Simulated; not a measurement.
Species: Ar3+. Configuration: [Ne] 3s2 3p(up 2, down 1) (spins set by hand, not the high-spin state).

Calculated with a radial shooting solver on a logarithmic mesh with Libxc functionals: scalar-relativistic Kohn-Sham, PBE, spin-polarised, spherical densities, finite nucleus; Fermi nuclear charge, rms radius 3.4274 fm.

Energy parts (hartree):
| part | energy |
|---|---|
| total | -526.03421 |
| kinetic | 528.88427 |
| electron-nucleus | -1230.10050 |
| Hartree | 204.61029 |
| exchange-correlation | -29.42828 |

Orbitals (lengths in bohr, moments of r in powers of bohr; r(max) is where P^2 peaks):
| orbital | occ. | eigenvalue (hartree) | <r^4> | r(max) | <r> |
|---|---|---|---|---|---|
| 1s up | 1 | -116.5048 | 0.0002522 | 0.05606 | 0.08573 |
| 1s down | 1 | -116.4956 | 0.0002522 | 0.05606 | 0.08572 |
| 2s up | 1 | -12.68509 | 0.07357 | 0.3382 | 0.4133 |
| 2s down | 1 | -12.67676 | 0.07337 | 0.3383 | 0.4133 |
| 2p up | 3 | -10.22810 | 0.06484 | 0.2804 | 0.3756 |
| 2p down | 3 | -10.21619 | 0.06463 | 0.2805 | 0.3756 |
| 3s up | 1 | -2.43574 | 5.666 | 1.133 | 1.289 |
| 3s down | 1 | -2.38006 | 5.774 | 1.132 | 1.293 |
| 3p up | 2 | -1.85955 | 8.327 | 1.198 | 1.393 |
| 3p down | 1 | -1.80634 | 8.614 | 1.199 | 1.401 |

The highest occupied level is 3p down at -49.153 eV. Spin moment in Bohr magnetons: 1.

The run behind this took 0.11 s on one thread (processor not recorded).
